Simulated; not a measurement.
CH9N3Ti (`[CH3][Ti]([NH2])([NH2])[NH2]`). Charge 0, multiplicity 1.

```xyz
14

C     1.287   -0.658    1.142
Ti   -0.171    0.087   -0.152
N     0.426   -0.183   -1.920
N    -1.772   -0.855    0.170
N    -0.387    1.925    0.211
H     1.057   -0.386    2.178
H     1.338   -1.750    1.076
H     2.271   -0.250    0.889
H    -0.054   -0.678   -2.657
H     1.341    0.106   -2.239
H    -2.671   -0.466    0.413
H    -1.819   -1.866    0.185
H    -0.548    2.284    1.144
H    -0.298    2.690   -0.441
```

List the harmonic frequencies (cm⁻¹, unscaled) at PBE0-D4/def2-TZVP. (An estimate is asked.)

The calculation gave: 138, 154, 154, 161, 168, 168, 238, 238, 326, 413, 413, 422, 451, 488, 488, 526, 526, 552, 683, 740, 740, 1153, 1418, 1418, 1522, 1522, 1526, 3017, 3109, 3109, 3557, 3557, 3560, 3664, 3664, 3664.

Is this a minimum?

Yes, all 36 modes are real.

Give the ideal-gas thermochemistry at 298.15 K and 1 bar (rigid rotor, harmonic oscillator; point group C3, symmetry number 3).

Zero-point energy 285.0 kJ/mol; H(298) − E = 315.3 kJ/mol; entropy 388.7 J/(mol·K), of which translation 167.6, rotation 103.9, vibration 117.3; G(298) − E = 199.4 kJ/mol.

And at 400, 500, 600, 800 and 1000 K?


```
T (K)  H − E (kJ/mol)  S (J/mol/K)  G − E (kJ/mol)
  400           333.2        440.4           157.1
  500           352.7        483.8           110.8
  600           373.7        521.9            60.5
  800           418.8        586.7           -50.6
 1000           467.5        641.0          -173.5
```

Rotational constants (cm⁻¹)?

0.09651, 0.09535, 0.09535.

Wall times of runs on this molecule (14 atoms): PBE0-D4/def2-TZVP relaxation, 39 s; PBE0-D4/def2-TZVP vibrational analysis, 5.1 min. They ran on 4 threads of Arm Neoverse V1. The hosts were shared, and the program was a development build.
